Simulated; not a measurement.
Species: Ca V. Configuration: [Ne] 3s2 3p4 (the NIST ground configuration). Method: non-relativistic Kohn-Sham, r2SCAN, spin-polarised, spherical densities, point nucleus; open shells are filled with parallel spins first; meta-GGA in the generalised Kohn-Sham scheme; computed with a radial shooting solver on a logarithmic mesh with Libxc functionals.

Local quantities along the radius. ELF = 1/(1 + alpha^2) is the electron localisation function; alpha = (tau - tau_W)/tau_unif compares the Pauli kinetic energy density with that of the uniform gas (summed over spins).

```
   r/bohr * ELF (the largest magnitude, 1, reaches the edge; | marks zero)
 0.005056 |                                                      *
 0.005656 |                                                      *
 0.006377 |                                                      *
 0.007132 |                                                      *
 0.008042 |                                                      *
 0.008995 |                                                      *
  0.01014 |                                                      *
  0.01143 |                                                      *
  0.01279 |                                                      *
  0.01442 |                                                      *
  0.01613 |                                                      *
  0.01819 |                                                      *
   0.0205 |                                                      *
  0.02293 |                                                      *
  0.02586 |                                                      *
  0.02892 |                                                      *
  0.03261 |                                                      *
  0.03677 |                                                      *
  0.04113 |                                                     *
  0.04637 |                                                     *
  0.05186 |                                                    *
  0.05848 |                                                   *
  0.06541 |                                                *
  0.07375 |                                           *
  0.08315 |                                  *
    0.093 |                         *
   0.1049 |                 *
   0.1173 |              *
   0.1322 |             *
   0.1491 |                *
   0.1668 |                      *
    0.188 |                              *
   0.2103 |                                     *
   0.2371 |                                          *
   0.2652 |                                             *
   0.2991 |                                              *
   0.3372 |                                              *
   0.3771 |                                            *
   0.4252 |                                     *
   0.4756 |                        *
   0.5363 |          *
   0.6046 |     *
   0.6763 |      *
   0.7625 |                *
   0.8529 |                                *
   0.9616 |                                           *
    1.084 |                                               *
    1.213 |                                                *
    1.367 |                                               *
    1.529 |                                            *
    1.724 |                                       *
    1.929 |                              *
    2.175 |                 *
    2.452 |      *
    2.743 | *
    3.092 *
    3.459 *
      3.9 *
```

On this mesh the ELF has minima near r = 0.13, 0.60 bohr, which separate the shells, and maxima near 0.30 (0.86), 1.2 (0.89).

The run behind this took 0.13 s of wall time on one thread of Arm Neoverse N1. The host was shared, so the time is rough.
